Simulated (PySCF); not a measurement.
Al(OH)3(PH3) (AlH₆O₃P), SMILES P.[OH][Al]([OH])[OH] (of its parts, which are bonded in the computed structure), neutral, multiplicity 1. Atoms are numbered in the order given.

```xyz
11

Al     0.0000     0.0000     0.7012
O      1.6435    -0.4515     0.9236
H      1.8727    -1.3088     1.2855
O     -1.2128    -1.1976     0.9236
H     -2.0698    -0.9674     1.2855
O     -0.4308     1.6491     0.9236
H      0.1971     2.2762     1.2855
P      0.0000     0.0000    -1.8375
H      0.2296    -1.2180    -2.5254
H      0.9400     0.8078    -2.5254
H     -1.1696     0.4102    -2.5254
```

Coordinates come from a PBE0-D3(BJ)/def2-SVP optimisation. The structure was generated by enumeration; whether it is a known compound was not checked. Other conformers were not sampled.

Two levels are set side by side: PBE/pcSseg-1 (PySCF) and B3LYP/pcSseg-1 (PySCF). GIAO shifts against H2O (¹⁷O), PH3 (³¹P), TMS (¹H) at the same level; non-relativistic, no solvent, atoms listed together averaged. Differences are taken from unrounded values.

| quantity | B3LYP | PBE | PBE minus B3LYP |
|---|---|---|---|
| δ(¹⁷O) of O2, O4, O6 (ppm) | 26.9 | 36.0 | 9.2 |
| δ(¹H) of H3, H5, H7 (ppm) | 1.18 | 1.21 | 0.03 |
| δ(³¹P) of P8 (ppm) | 50.0 | 46.7 | -3.3 |
| δ(¹H) of H9, H10, H11 (ppm) | 3.24 | 3.26 | 0.01 |

Rough cost on one machine, each run with all the roots and properties that it gave: B3LYP against PBE within a factor of 2.
